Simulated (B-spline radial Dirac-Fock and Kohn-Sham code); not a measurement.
Auger decay of the K hole in Md²⁺

System: Md²⁺, configuration [Rn] 5f13, inside a Watson sphere of charge -2 and radius 3 Å (a model of the Madelung potential; inside it an electron's potential energy is raised by 9.6 eV).

The computed values come from a B-spline atomic structure program: a relativistic independent-particle model: LDA orbitals of the hole state, radiative multipoles to third order, Auger rates from the Coulomb interaction with a continuum orbital, Dirac-Fock energies. Kinetic energies are configuration averages from the vacuum level; the two-hole energies are estimated from single-hole states. The rates lack the Breit term, which in heavy atoms raises K-L1L1 and K-L1L2.

```
transition  kinetic energy (eV)  width (meV)  share (%)
    K-L1L1              88347.1          279       11.3
    K-L1L2              89306.3          479       19.4
    K-L2L2              90142.1         23.5        1.0
    K-L1L3              95448.2          189        7.7
    K-L2L3              96332.6          397       16.0
    K-L3L3             102461.2          109        4.4
    K-L1M1             109529.6          116        4.7
    K-L1M2             109943.5          114        4.6
    K-L2M1             110472.8         80.0        3.2
    K-L1M3             111417.5         48.9        2.0
    K-L2M3             112367.4         86.9        3.5
    K-L1N1             115024.7         31.9        1.3
    K-L1N2             115223.7         31.5        1.3
    K-L3M1             116565.1         29.9        1.2
    K-L3M2             116986.1         71.2        2.9
    K-L3M3             118463.5         47.7        1.9
```

The listed channels hold 86 % of the non-radiative rate. Summed by principal shells, of 2.47 eV in all: KLL 59.7 %, KLM 26.1 %, KLN 7.1 %, KMM 2.7 %, KLO 1.9 %, KMN 1.5 %.
